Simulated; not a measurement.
A nudged elastic band was laid between two geometries of CH$_{9}$PSi$_{2}$ (13 atoms, charge 0, multiplicity 1).

Computed with an electronic-structure code, RKS CAM-B3LYP-D4/def2-SVP.

```yaml
movable_images: 5
climbing_image: yes
spring: 5.0 eV/Å²
optimiser: quadratic models (default)
start_path: IDPP
force_threshold: 0.05 eV/Å
iteration_limit: 60
end_points: relaxed
```

First end point:

```xyz
13
Properties=species:S:1:pos:R:3
C -1.782 0.111 0.900
Si -0.482 -1.198 0.520
Si 1.500 -0.188 -0.222
P 1.020 1.007 -2.096
H -1.428 0.799 1.682
H -2.016 0.706 0.004
H -2.715 -0.353 1.252
H -0.972 -2.120 -0.545
H -0.199 -2.013 1.738
H 2.083 0.664 0.856
H 2.513 -1.216 -0.596
H 2.225 1.766 -2.083
H 0.274 2.000 -1.396
```

Last end point:

```xyz
13
Properties=species:S:1:pos:R:3
C -1.910 0.064 0.561
Si -0.583 -1.242 0.272
Si 1.515 -0.232 -0.002
P 1.341 1.285 -1.686
H -1.973 0.755 -0.294
H -2.898 -0.402 0.693
H -1.690 0.656 1.462
H -0.894 -2.027 -0.958
H -0.532 -2.193 1.422
H 1.967 0.394 1.275
H 2.538 -1.237 -0.411
H 2.573 1.942 -1.403
H 0.566 2.201 -0.916
```

Question: What changes between the two ends?

Answer: No bond is made or broken. The dihedral H5–C1–Si2–Si3 goes from -60 to 60°.

Question: What energy profile does the band end with?

Answer: The forces met the threshold. The highest image is number 3 of 0 to 6, 7.0 kJ/mol above the ends, which have the same energy within 2 meV. A vibrational analysis at the climbing image gives one clearly imaginary mode, 169i cm⁻¹: a first-order saddle point.

| image | path coordinate (Å) | energy (kJ/mol) | dihedral H5–C1–Si2–Si3 (°) |
| --- | --- | --- | --- |
| 0 | 0.00 | 0.0 | -60 |
| 1 | 0.61 | 1.5 | -41 |
| 2 | 1.22 | 5.1 | -20 |
| 3 | 1.83 | 7.0 | 0 |
| 4 | 2.45 | 5.1 | 21 |
| 5 | 3.06 | 1.5 | 41 |
| 6 | 3.67 | -0.1 | 60 |

Question: What is the geometry of the highest image?

Answer: 
```xyz
13
Properties=species:S:1:pos:R:3
C -1.909 0.079 0.645
Si -0.586 -1.225 0.278
Si 1.515 -0.237 -0.045
P 1.341 1.251 -1.755
H -1.497 1.099 0.648
H -2.710 0.046 -0.107
H -2.367 -0.096 1.630
H -0.930 -1.986 -0.958
H -0.494 -2.209 1.396
H 1.988 0.411 1.214
H 2.522 -1.260 -0.445
H 2.576 1.907 -1.484
H 0.570 2.184 -1.002
```

Question: What are the harmonic wavenumbers there?

Answer: 169i, 46, 92, 134, 176, 388, 404, 463, 480, 579, 619, 696, 699, 735, 778, 805, 865, 888, 942, 959, 1107, 1291, 1448, 1448, 2220, 2229, 2231, 2241, 2416, 2427, 3064, 3154, 3161 cm⁻¹.

The band took 4 iterations and roughly 2.9 core-minutes.

Time of the run: 88 s on 2 threads of Arm Neoverse V1, on a shared host, peak memory 0.33 GiB.
